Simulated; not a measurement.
Dispersion coefficients C6 (hartree bohr^6) between ground-configuration atoms and ions, from the Casimir-Polder integral (3/pi) of alpha_A(iw) alpha_B(iw). Calculated with a radial shooting solver on a logarithmic mesh with Libxc functionals: scalar-relativistic Kohn-Sham, PBE, spin-unpolarised, spherical densities, finite nucleus; Fermi nuclear charge, rms radius of each element as measured or else 0.836 A^(1/3) + 0.57 fm. Response by self-consistent Sternheimer equations with the Hartree and adiabatic LDA kernel, the relativistic mass of each level held fixed and spin-orbit coupling left out. For heavy and open-shell atoms this level of theory can miss by tens of per cent.

C6,Ni,Cu+,Zn2+,Ga3+,Ge4+,As5+,Se6+,Br7+,Kr8+
Ni,361.7,,,,,,,,
Cu+,93.81,28.93,,,,,,,
Zn2+,42.58,14.85,8.231,,,,,,
Ga3+,23.55,8.882,5.176,3.374,,,,,
Ge4+,14.68,5.838,3.521,2.356,1.679,,,,
As5+,9.902,4.088,2.528,1.725,1.249,0.9419,,,
Se6+,7.059,2.996,1.888,1.308,0.9597,0.7315,0.5733,,
Br7+,5.239,2.272,1.452,1.019,0.7555,0.5811,0.4590,0.3700,
Kr8+,4.011,1.768,1.144,0.8108,0.6064,0.4700,0.3738,0.3032,0.2497

Static polarisabilities (bohr^3): Ni ([Ar] 3d8 4s2) 45.58, Cu+ ([Ar] 3d10) 8.481, Zn2+ ([Ar] 3d10) 3.052, Ga3+ ([Ar] 3d10) 1.507, Ge4+ ([Ar] 3d10) 0.8781, As5+ ([Ar] 3d10) 0.5668, Se6+ ([Ar] 3d10) 0.3916, Br7+ ([Ar] 3d10) 0.2840, Kr8+ ([Ar] 3d10) 0.2135. The combination rule 2 Ca Cb / ((alpha_b/alpha_a) Ca + (alpha_a/alpha_b) Cb) gives 5.096 for Ga3+-Zn2+, against 5.176 from the integral.

Cost: 9 timed runs behind this took 0.26 to 2.8 s of wall time each (median 0.29 s), on one thread (processor not recorded).
